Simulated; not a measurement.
C₂H₄FNSi (`FC1=C[SiH2]N1`). Charge 0, multiplicity 1.

Cartesian coordinates in Å:
```
F 2.066 0.185 1.122
C 0.867 0.122 0.568
C -0.330 -0.116 1.140
Si -0.970 -0.039 -0.573
N 0.758 0.373 -0.794
H -0.579 -0.186 2.183
H -1.345 -1.306 -1.250
H -1.895 1.042 -0.990
H 1.428 -0.074 -1.406
```

Problem. What are the harmonic wavenumbers in cm⁻¹ at PBE0-D4/def2-TZVP (finite differences of forces, unscaled)? (Estimate.)

Solution. Computed: 176, 437, 521, 573, 608, 633, 694, 707, 735, 764, 813, 976, 1023, 1079, 1206, 1363, 1629, 2237, 2246, 3305, 3594.

Problem. Is this a minimum?

Solution. Yes, all 21 modes are real.

Problem. Give the ideal-gas thermochemistry at 298.15 K and 1 bar (rigid rotor, harmonic oscillator; point group C1, symmetry number 1).

Solution. Zero-point energy 151.4 kJ/mol; H(298) − E = 167.1 kJ/mol; entropy 300.6 J/(mol·K), of which translation 164.9, rotation 107.4, vibration 28.4; G(298) − E = 77.4 kJ/mol.

Problem. And at 400, 500, 600, 800 and 1000 K?

Solution. 
```
T (K)  H − E (kJ/mol)  S (J/mol/K)  G − E (kJ/mol)
  400           177.1        329.3            45.3
  500           188.8        355.5            11.1
  600           202.0        379.5           -25.7
  800           231.6        421.9          -105.9
 1000           264.0        458.0          -194.0
```

Problem. Rotational constants (cm⁻¹)?

Solution. 0.3719, 0.1067, 0.08578.

Wall-clock times of runs on this molecule (9 atoms): PBE0-D4/def2-TZVP relaxation, 37 s; PBE0-D4/def2-TZVP vibrational analysis, 3 min. They ran on 2 threads of Arm Neoverse V1. The hosts were shared with other jobs. The program was a development build.
